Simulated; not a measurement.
Reactions of CH$_{5}$F$_{2}$GeN (`N[C](F)(F)[GeH3]`).

Calculated with an electronic-structure code (gas phase, PBE0-D4/def2-TZVP geometries, no zero-point term in ΔE). CBS: MP2 limit from def2 TZ/QZ plus the TZ coupled-cluster correction, frozen cores. This one scheme is used for every species, atoms too. Functionals use def2-TZVPP. B3LYP here is the variant with VWN-RPA as its local correlation; programs differ in this. Open shells (•) are unrestricted, without spin–orbit coupling. Spin–orbit coupling would lower the free atoms: a little for C, F; clearly for Ge. For Ge outer-core shells are correlated without core-valence functions, so the limit isn't a true one: a few kJ/mol of doubt a bond, and 10 to 20 or more in all where bonds break to atoms. Scalar relativity is left out up to krypton. Each species was taken in one conformer, which may not be the lowest.

```json
{"reaction": "`N[C](F)(F)[GeH3]` + H₂ → `N[CH](F)[GeH3]` + H–F", "B3LYP-D4 (eV)": "-0.72", "CCSD(T)/CBS(def2) (eV)": "-0.83"}
{"reaction": "`N[C](F)(F)[GeH3]` → `F[C]F` + `[NH2][GeH3]`", "B3LYP-D4 (eV)": "2.16", "CCSD(T)/CBS(def2) (eV)": "2.14"}
{"reaction": "`N[C](F)(F)[GeH3]` + H₂O → `O[C](F)(F)[GeH3]` + NH₃", "B3LYP-D4 (eV)": "-0.05", "CCSD(T)/CBS(def2) (eV)": "0.00"}
{"reaction": "`N[C](F)(F)[GeH3]` + H₂O → `N[C](O)(F)[GeH3]` + H–F", "B3LYP-D4 (eV)": "-0.01", "CCSD(T)/CBS(def2) (eV)": "-0.07"}
{"reaction": "`N[C](F)(F)[GeH3]` → C• + 2 F• + Ge• + 5 H• + N•", "B3LYP-D4 (eV)": "34.07", "CCSD(T)/CBS(def2) (eV)": "34.22"}
{"reaction": "`N[C](F)(F)[GeH3]` + H–F → `F[C](F)(F)[GeH3]` + NH₃", "B3LYP-D4 (eV)": "-0.12", "CCSD(T)/CBS(def2) (eV)": "-0.03"}
{"reaction": "`N[C](F)(F)[GeH3]` + H₂S → `NC(F)(F)S` + GeH₄", "B3LYP-D4 (eV)": "0.07", "CCSD(T)/CBS(def2) (eV)": "0.09"}
{"reaction": "`N[C](F)(F)[GeH3]` + CH₃OH → `COC(N)(F)F` + GeH₄", "B3LYP-D4 (eV)": "-0.41", "CCSD(T)/CBS(def2) (eV)": "-0.40"}
```

Largest T1 diagnostic: 0.017, for `F[C]F`.

Wall times of runs on species here (2 to 11 atoms): PBE0-D4/def2-TZVPP single point (16 runs), 0.05 to 3.6 s each; B3LYP-D4/def2-TZVPP single point (16 runs), 0.1 to 5.5 s each; PBE0-D4/def2-TZVP vibrational analysis (11 runs), 0.15 s to 2.3 min each; PBE0-D4/def2-TZVP relaxation (16 runs), 0.15 to 41 s each; CCSD(T)/def2-TZVPP single point (16 runs), 0.1 s to 5.6 min each. They ran on 2 to 4 threads of various AMD EPYC, Arm Neoverse and Intel Xeon processors (where recorded). Some hosts were shared with other jobs. The program was a development build.
